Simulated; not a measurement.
A set of 12 reactions (ligand exchange), with CCSD(T)/CBS values in kJ/mol:

| reaction | ΔE |
| --- | --- |
| `F[SiH2]/N=[CH]/[GaH2]` + `[OH][AlH2]` → `[AlH2][O][GaH2]` + `C=N[SiH2]F` | -92.1 |
| `O[SiH2][SeH]` + `N[SiH](O)O` → `O[SiH2]N[SiH](O)O` + H₂Se | -12.3 |
| `F[SiH2][GaH2]` + `N[SiH2]S` → `N[SiH2]S[SiH2]F` + `[GaH3]` | -69.8 |
| `O=C[SiH2][CH2][InH2]` + CH₃NH₂ → `CN[SiH2]C=O` + `[CH3][InH2]` | -33.3 |
| `[SiH3][BH][AlH][SiH3]` + `[NH2][Cd][OH]` → `[NH2][Cd][O][SiH3]` + `[BH2][AlH][SiH3]` | -112.0 |
| `C[N]1[AlH][CH]1[SiH3]` + `N=C1C[SiH2]1` → `[SiH3]/N=C1\C[SiH2]1` + `C[N]1[CH2][AlH]1` | -27.9 |
| `C[CH]([GeH3])Br` + `O[SiH2]F` → `F[SiH2][O][GeH3]` + `CCBr` | -53.8 |
| `C[SiH2][SiH]([AlH2])Cl` + `N[SiH2]S` → `N[SiH2][S][AlH2]` + `C[SiH2][SiH2]Cl` | -126.8 |
| `CN[SiH](N)[SiH3]` + `O[SiH](O)S` → `O[SiH](O)S[SiH3]` + `CN[SiH2]N` | -72.0 |
| `C#[C][Hf]([Cl])([Cl])[Cl]` + NH₃ → `[NH2][Hf]([Cl])([Cl])[Cl]` + `C#C` | -41.6 |
| `[SiH3]O[SiH](Br)O[SiH3]` + `NC(N)=O` → `NC(=O)N[SiH3]` + `O[SiH](Br)O[SiH3]` | 51.6 |
| `O=C=[N][In]([Cl])[Cl]` + HCl → `[Cl][In]([Cl])[Cl]` + `N=C=O` | -49.5 |

Isolated molecules relaxed with PBE0-D4/def2-TZVP; ΔE leaves out vibrations. CBS: MP2 limit from def2 TZ/QZ plus the TZ coupled-cluster correction, frozen cores. This one scheme is used for every species. Double bonds are as drawn, so ΔE can hold a change between cis and trans. DFT in def2-TZVPP. B3LYP here is the variant with VWN-RPA as its local correlation; programs differ in this. def2 core potentials past Kr. For Br, Cd, Ga, Ge, Hf, In, Se outer-core shells are correlated without core-valence functions, which leaves a few kJ/mol of doubt a bond. Scalar relativity is left out up to krypton. Each species was taken in one conformer, which may not be the lowest. Close contacts that the SMILES don't draw, and that count in the energies: Ga···N 2.25 Å in `F[SiH2]/N=[CH]/[GaH2]`.

(1) Give the mean, mean absolute and largest difference (level minus CCSD(T)/CBS, kJ/mol) for: r2SCAN-D4, PBE0-D4, B3LYP-D4, ωB97X-V, ωB97M-V, B2PLYP, PBE, PBE0, B3LYP, MP2/def2-TZVPP, SCS-MP2/def2-TZVPP, CCSD(T)/def2-TZVPP, HF/def2-QZVPP, CCSD/CBS(def2). (Estimate.)

The largest T1 diagnostic in the set is 0.018, for `N=C=O` (customary mark 0.02).

CCSD(T)/CBS is a level of theory with its own doubt, and the functionals carry their triple-zeta basis error, so these figures describe this set and don't rank the functionals.

Results:

(1) Computed: 
```json
{"level": "r2SCAN-D4", "mean": "-1.2", "mean absolute": "3.4", "largest": "-11.4"}
{"level": "PBE0-D4", "mean": "2.4", "mean absolute": "4.7", "largest": "15.0"}
{"level": "B3LYP-D4", "mean": "-2.5", "mean absolute": "5.2", "largest": "-10.1"}
{"level": "ωB97X-V", "mean": "-2.9", "mean absolute": "3.8", "largest": "-9.2"}
{"level": "ωB97M-V", "mean": "-3.8", "mean absolute": "3.8", "largest": "-7.5"}
{"level": "B2PLYP", "mean": "-3.8", "mean absolute": "4.6", "largest": "-11.7"}
{"level": "PBE", "mean": "5.4", "mean absolute": "9.0", "largest": "27.5"}
{"level": "PBE0", "mean": "2.2", "mean absolute": "5.8", "largest": "14.1"}
{"level": "B3LYP", "mean": "-2.6", "mean absolute": "6.9", "largest": "-14.9"}
{"level": "MP2/def2-TZVPP", "mean": "-3.8", "mean absolute": "5.3", "largest": "-11.4"}
{"level": "SCS-MP2/def2-TZVPP", "mean": "-5.0", "mean absolute": "6.8", "largest": "-17.1"}
{"level": "CCSD(T)/def2-TZVPP", "mean": "-0.8", "mean absolute": "2.7", "largest": "-5.6"}
{"level": "HF/def2-QZVPP", "mean": "-12.1", "mean absolute": "14.5", "largest": "-38.2"}
{"level": "CCSD/CBS(def2)", "mean": "-1.2", "mean absolute": "2.1", "largest": "-4.4"}
```

Wall times of runs on species here (2 to 15 atoms): PBE0-D4/def2-TZVPP single point (47 runs), 0.2 to 9.5 s each on 2 to 4 threads, plus one NVIDIA H100 GPU for 4 of the runs; r2SCAN-D4/def2-TZVPP single point (47 runs), 0.6 to 13 s each on 2 to 4 threads, plus one NVIDIA H100 GPU for 4 of the runs; wB97X-V/def2-TZVPP single point (47 runs), 0.6 to 23 s each on 2 to 4 threads, plus one NVIDIA H100 GPU for 4 of the runs; CCSD(T)/def2-QZVPP single point (10 runs), 0.95 to 33 s each on 2 threads, plus one NVIDIA H100 GPU for 3 of the runs; PBE0-D4/def2-TZVP relaxation (47 runs), 0.65 s to 4.5 min each on 2 to 4 threads, plus one NVIDIA H100 GPU for 5 of the runs; PBE0-D4/def2-TZVP vibrational analysis (36 runs), 1.5 s to 7.8 min each on 2 to 4 threads, plus one NVIDIA H100 GPU for one of the runs. They ran on various AMD EPYC, Arm Neoverse and Intel Xeon processors (where recorded). Some hosts and some GPUs were shared, and the program was a development build.
